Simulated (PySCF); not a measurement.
Cu(py)(OH), C5H6CuNO (singlet state).
Bonds: Cu1–N2, Cu1–O13, N2–C3, N2–C7, C3–C4, C4–C5, C5–C6, C6–C7. Hydrogens: H8 on C3; H9 on C4; H10 on C5; H11 on C6; H12 on C7; H14 on O13.

Jobs on this species (14 atoms, 80 electrons) with PySCF (density fitting). Hardware of each: one thread, Intel Xeon at 2.50 GHz (x86_64), no GPU, on a shared host. The host was shared with other jobs, so the times are rough. Peak memory is the resident size of the whole Python process, interpreter and libraries included.

```
                                                                                          level and settings                                                                                                   work  basis functions  SCF cycles  wall time  peak memory
delta-SCF UKS SCAN, pcX-2 on the ionised atom (unc-x2c-TZVPall on a metal), pcseg-1 elsewhere, spin-free X2C                                                                          ΔSCF core ionisation, 6 holes              223           ?          ?            ?
                                                                                                   PBE/pcJ-1                           spin–spin couplings from 12 perturbed nuclei, spin–dipole term for 1 of them              294           ?          ?            ?
                                                                             B3LYP/pcSseg-1 (pcSseg-2 on Cu)                                                                     shieldings, ring-centre shieldings              222          23    1.8 min      1.2 GiB
                                                                              PBE0/pcSseg-1 (pcSseg-2 on Cu)     shieldings, ring-centre shieldings, charges and field gradients, density and orbital grids written              222          19    2.4 min      1.3 GiB
                                                                               PBE/pcSseg-1 (pcSseg-2 on Cu)                                                                     shieldings, ring-centre shieldings              222          26    2.8 min      1.3 GiB
                                                                                         CAM-B3LYP/def2-SVPD  15 singlets by full TDDFT, 4 Tamm–Dancoff triplets, polarisability, density and orbital grids written              225          15    3.4 min      1.2 GiB
                                                                          PBE0-D3(BJ)/def2-SVP, grid level 1                                           geometry optimisation from a GFN2-xTB start shaken at random              159          85    5.6 min     0.65 GiB
```

Q: Fill in the missing figures.

A: 
- delta-SCF UKS SCAN, pcX-2 on the ionised atom (unc-x2c-TZVPall on a metal), pcseg-1 elsewhere, spin-free X2C; ΔSCF core ionisation, 6 holes: 4.2 min, 0.85 GiB, 187 SCF cycles
- PBE/pcJ-1; spin–spin couplings from 12 perturbed nuclei, spin–dipole term for 1 of them: 6.5 min, 1.4 GiB, 55 SCF cycles

Q: What do all jobs in the table cost together?

A: About 27 min; the longest takes about 24 % of that, and about 3.6 times as long as the shortest.
